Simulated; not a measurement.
Input file for `C[N](C)[GaH2]`:

```yaml
crystal:
  periodic: [false, false, false]
  atoms:
    - {symbol: C, position_ang: [-0.158504, 1.312654, -0.463164]}
    - {symbol: N, position_ang: [-0.028822, -0.056193, -0.035907]}
    - {symbol: C, position_ang: [0.732576, -0.193318, 1.178419]}
    - {symbol: Ga, position_ang: [-0.751001, -1.464287, -0.935674]}
    - {symbol: H, position_ang: [-0.740356, 1.377240, -1.384719]}
    - {symbol: H, position_ang: [-0.661501, 1.927452, 0.297716]}
    - {symbol: H, position_ang: [0.823176, 1.772111, -0.650572]}
    - {symbol: H, position_ang: [0.268370, 0.356190, 2.010569]}
    - {symbol: H, position_ang: [1.752951, 0.200686, 1.062155]}
    - {symbol: H, position_ang: [0.809532, -1.242377, 1.470894]}
    - {symbol: H, position_ang: [-1.544039, -1.114729, -2.234522]}
    - {symbol: H, position_ang: [-0.502382, -2.875416, -0.315183]}
basis:
  gaussian: {orbitals: def2-TZVPP}
correlation: {method: ccsd_t}
output: {orbitals: {seedname: orbitals}}
```

```sh
$ dft run in.yaml --threads 4 --pin off --events-out ev --progress --plain --max-ram 10444MiB
```

Log, shortened:

```
Functional definition: HF
1500 factors; integrals over basis functions are off by at most 1.1e-3 eV
mean field evaluation 1: about -56000.6345 eV, gradient 3.8e1 eV
mean field evaluation 2: about -56000.8077 eV, gradient 3.8e1 eV
mean field evaluation 4: about -56004.4596 eV, gradient 5.0e0 eV
mean field evaluation 8: about -56004.5346 eV, gradient 2.9e-1 eV
mean field -56004.53483015 eV, -2058.1286937710 hartree, gradient 1.9e-6 eV, S^2 0.000000; 0 other end points of the search recorded, 0 dependent functions left out
12 core orbitals not correlated: weight in the atoms' cores, before any rotation towards them, 1.000 or more for the frozen orbitals, at most 0.000 for the correlated occupied ones
reference -56004.53483015 eV, -2058.1286937710 hartree; 17, 17 occupied and 224, 224 virtual orbitals, 1500 factors
second order -21.96154317 eV of doubles, -0.00000000 eV of singles
cycle   1  -22.05414182 eV  change   -9.3e-2 eV  update   1.2e-1
cycle   2  -22.74345289 eV  change   -6.9e-1 eV  update   3.6e-2
cycle   3  -22.88393296 eV  change   -1.4e-1 eV  update   2.1e-2
cycle   4  -22.86981637 eV  change    1.4e-2 eV  update   7.0e-3
cycle   5  -22.86914702 eV  change    6.7e-4 eV  update   4.6e-3
cycle   6  -22.86998758 eV  change   -8.4e-4 eV  update   1.5e-3
cycle   7  -22.86972741 eV  change    2.6e-4 eV  update   6.1e-4
cycle   8  -22.86972710 eV  change    3.1e-7 eV  update   1.3e-4
cycle   9  -22.86976783 eV  change   -4.1e-5 eV  update   4.0e-5
perturbative correction -0.91059053 eV, -0.0334635846 hartree
Total energy: -56028.31518851 eV, -2059.0026058217 hartree
```

Run time 3.2 min (4 threads of an Arm Neoverse V1 on a shared host); peak host memory 5.7 GiB.

The correlation energy is -23.780 eV, 3.8 % of it from (T); the T1 diagnostic reads 0.0148.
